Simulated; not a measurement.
Ac LXIV, configuration [Ar] 3d8. Method: Dirac Kohn-Sham, PBE, spin-unpolarised, spherical densities, point nucleus; open shells are shared between the two j in proportion to 2j + 1; computed with a radial shooting solver on a logarithmic mesh with Libxc functionals.

Radial electron density D(r) = 4 pi r^2 rho(r):

```
   r/bohr * D(r) (the largest magnitude, 163, reaches the edge; | marks zero)
0.0006368 |   *
0.0007122 |   *
 0.000803 |    *
0.0009054 |     *
 0.001013 |      *
 0.001142 |       *
 0.001287 |        *
  0.00144 |         *
 0.001624 |           *
 0.001831 |             *
 0.002048 |               *
 0.002309 |                 *
 0.002603 |                    *
 0.002911 |                      *
 0.003283 |                         *
 0.003701 |                            *
  0.00414 |                               *
 0.004668 |                                  *
 0.005263 |                                     *
 0.005886 |                                       *
 0.006637 |                                          *
 0.007483 |                                           *
  0.00837 |                                            *
 0.009437 |                                            *
  0.01064 |                                            *
   0.0119 |                                           *
  0.01342 |                                          *
  0.01513 |                                        *
  0.01692 |                                       *
  0.01908 |                                      *
  0.02151 |                                       *
  0.02406 |                                        *
  0.02713 |                                           *
  0.03059 |                                               *
  0.03421 |                                                  *
  0.03858 |                                                     *
  0.04349 |                                                      *
  0.04865 |                                                     *
  0.05485 |                                                  *
  0.06185 |                                             *
  0.06917 |                                         *
  0.07799 |                                      *
  0.08794 |                                     *
  0.09836 |                                      *
   0.1109 |                                         *
    0.125 |                                          *
   0.1399 |                                         *
   0.1577 |                                    *
   0.1778 |                            *
   0.1989 |                   *
   0.2242 |           *
   0.2528 |     *
   0.2828 |  *
   0.3188 |*
   0.3595 *
   0.4021 *
   0.4533 *
   0.5111 *
   0.5717 *
```

D(r) has 3 maxima, at r = 0.00936, 0.0435, 0.125 bohr, and minima at 0.0194, 0.0859 bohr, inside which lie 2.09, 11.22 electrons.

Time and hardware: the calculation behind this took 0.1 s (wall time) on one thread (processor not recorded).
